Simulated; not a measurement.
Relaxing a trial structure of C2H7AlO

The starting geometry of this gas-phase singlet is a saddle point at PBE0-D3(BJ)/pcseg-1, pushed by 0.25 Å along its imaginary mode; its bonds are those of `[CH3][Al]([CH3])[OH]`.

```tsv
atom	x (Å)	y (Å)	z (Å)
C	-1.5953	1.5538	-2.5492
C	0.3360	0.1747	-0.0070
Al	-0.1116	0.4821	-1.8929
O	0.8521	-0.2259	-3.1116
H	-1.2212	2.2813	-3.3417
H	-2.3513	0.9005	-3.0622
H	-2.1137	2.1417	-1.7586
H	1.2805	0.7328	0.2630
H	0.5161	-0.9288	0.1928
H	-0.4682	0.5384	0.6775
H	1.6082	-0.8014	-2.9700
```

Problem. Predict what becomes of its bonds when it is optimised with PBE0-D3(BJ)/pcseg-1.

Solution. It keeps its bonds, and is `[CH3][Al]([CH3])[OH]`.

The energy falls by 0.09 eV over 35 steps:

```
step  E − E(last) (eV)
   1             0.086
   5             0.002
   9             0.002
  12             0.002
  16             0.001
  20             0.001
  24             0.000
  27             0.000
  31             0.000
  35             0.000
```

Final geometry (Å):

```xyz
11

C    -1.5270    1.6152   -2.5471
C     0.2976    0.1361   -0.0238
Al   -0.0888    0.4652   -1.9137
O     0.8519   -0.2707   -3.1499
H    -1.2986    2.0339   -3.5359
H    -2.4614    1.0436   -2.6520
H    -1.7383    2.4460   -1.8603
H     0.7889    1.0122    0.4264
H     0.9544   -0.7267    0.1484
H    -0.6272   -0.0272    0.5480
H     1.5800   -0.8785   -3.0002
```

Frequencies at the end are all real (lowest 20 cm⁻¹). Run with an electronic-structure code, 68 s on 2 threads of Arm Neoverse V1, on a shared host.
